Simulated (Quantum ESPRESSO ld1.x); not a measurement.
The numbers below are computed, except where a source is named.
ld1.x (Quantum ESPRESSO 7.5) input

```
 &input
    zed=87.0,
    iswitch=1,
    rel=0,
    dft='SLA-VWN',
    config='[Kr] 4d5',
    prefix='ld1',
    max_out_wfc=37,
    file_charge='ld1.rho',
 /
```

Command: `OMP_NUM_THREADS=1 ld1.x < ld1.in > ld1.out`

It prints (banner and zero overlaps left out):

```
     Program LD1 v.7.5 starts

     --------------------------- All-electron run ----------------------------

     atomic number is 87.00
     dft =SLA-VWN   lsd =0 sic =0 latt =0  beta=0.20 tr2=1.0E-14
     Exchange-correlation= SLA-VWN
                           (   1   2   0   0   0   0   0)
     mesh =2009 r(mesh) =  99.29467 a.u. xmin = -7.00 dx = 0.00800
     1 Ry =  13.60569312 eV

     n l     nl                  e(Ry)          e(Ha)          e(eV)
     1 0     1S 1( 2.00)     -6728.4757     -3364.2379    -91545.5761
     2 0     2S 1( 2.00)     -1285.4086      -642.7043    -17488.8746
     2 1     2P 1( 6.00)     -1246.9105      -623.4553    -16965.0818
     3 0     3S 1( 2.00)      -432.3863      -216.1931     -5882.9149
     3 1     3P 1( 6.00)      -414.2916      -207.1458     -5636.7247
     4 0     4S 1( 2.00)      -201.4701      -100.7350     -2741.1401
     4 1     4P 1( 6.00)      -193.2775       -96.6387     -2629.6741
     3 2     3D 1(10.00)      -380.8415      -190.4207     -5181.6124
     4 2     4D 1( 5.00)      -178.6133       -89.3067     -2430.1582

     final scf error:  3.8E-15 reached in  19 iterations

     Etot =  -42075.613293 Ry,  -21037.806646 Ha, -572467.882420 eV

     Ekin =   42067.684805 Ry,   21033.842403 Ha,  572360.009855 eV
     Encl =  -92695.827140 Ry,  -46347.913570 Ha,-1261190.977846 eV
     Eh   =    9147.430271 Ry,    4573.715135 Ha,  124457.129126 eV
     Exc  =    -594.901229 Ry,    -297.450614 Ha,   -8094.043555 eV

     normalization and overlap integrals

     s(1S/1S) =  1.000000  <r> =   0.0174  <r2> =    0.0004  r(max) =   0.0116
     s(2S/2S) =  1.000000  <r> =   0.0729  <r2> =    0.0062  r(max) =   0.0627
     s(2P/2P) =  1.000000  <r> =   0.0615  <r2> =    0.0046  r(max) =   0.0485
     s(3S/3S) =  1.000000  <r> =   0.1802  <r2> =    0.0369  r(max) =   0.1690
     s(3P/3P) =  1.000000  <r> =   0.1710  <r2> =    0.0337  r(max) =   0.1585
     s(4S/4S) =  1.000000  <r> =   0.3563  <r2> =    0.1424  r(max) =   0.3528
     s(4P/4P) =  1.000000  <r> =   0.3519  <r2> =    0.1399  r(max) =   0.3472
     s(3D/3D) =  1.000000  <r> =   0.1484  <r2> =    0.0255  r(max) =   0.1237
     s(4D/4D) =  1.000000  <r> =   0.3390  <r2> =    0.1312  r(max) =   0.3283

     ------------------------ End of All-electron run ------------------------
```

Run on one thread of a shared host, so times are rough (Intel(R) Xeon(R) Processor @ 2.60GHz): 0.38 s of CPU time, 1.2 s wall, 19 iterations on 2009 mesh points.
